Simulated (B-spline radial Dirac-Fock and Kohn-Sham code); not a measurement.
Photoelectron lines of Hs⁷⁺ at 1220 eV

System: Hs⁷⁺, configuration 1s2 2s2 2p6 3s2 3p6 3d10 4s2 4p6 4d10 4f14 5s2 5p6 5d10 5f14 6s2 6p6 6d1 (predicted ground configuration).

Calculated with a radial atomic solver, using Dirac-Hartree-Slater photoionisation with all multipoles and Dirac-Fock thresholds. The asymmetry parameter β is from the dipole term alone. Kinetic energies are from the vacuum level. Open shells are spread statistically over j, without multiplet splitting.

| subshell | electrons | binding (eV) | kinetic (eV) | σ (kb) | β |
| --- | --- | --- | --- | --- | --- |
| 4f5/2 | 6 | 963.7 | 256.3 | 1020 | 0.37 |
| 4f7/2 | 8 | 935.5 | 284.5 | ? | ? |
| 5s | 2 | 761.3 | 458.7 | 15.7 | 0.35 |
| 5p1/2 | 2 | 658.2 | 561.8 | 9.66 | 0.02 |
| 5p3/2 | 4 | 496.1 | 723.9 | 64.7 | 0.55 |
| 5d3/2 | 4 | 344.7 | 875.3 | 67.2 | 0.35 |
| 5d5/2 | 6 | 320.9 | 899.1 | 108 | 0.94 |
| 5f5/2 | 6 | 143.0 | 1077.0 | 120 | 0.88 |
| 5f7/2 | 8 | 138.6 | 1081.4 | 154 | 0.93 |
| 6s | 2 | 205.8 | 1014.2 | 4.43 | 0.69 |
| 6p1/2 | 2 | 167.6 | 1052.4 | 2.59 | 0.38 |
| 6p3/2 | 4 | 133.0 | 1087.0 | 13.8 | 0.78 |
| 6d3/2 | 0.4 | 90.81 | 1129.2 | 1.08 | 0.55 |
| 6d5/2 | 0.6 | 87.95 | 1132.1 | 1.70 | 1.10 |

Q: What are σ and β for 4f7/2?

A: σ = 1330 kb, the largest of all subshells and 46 % of the total, and β = 0.41.

Run: 8.3 s of CPU time on 1 thread of Neoverse-V1 (shared host), peak memory 0.44 GiB.
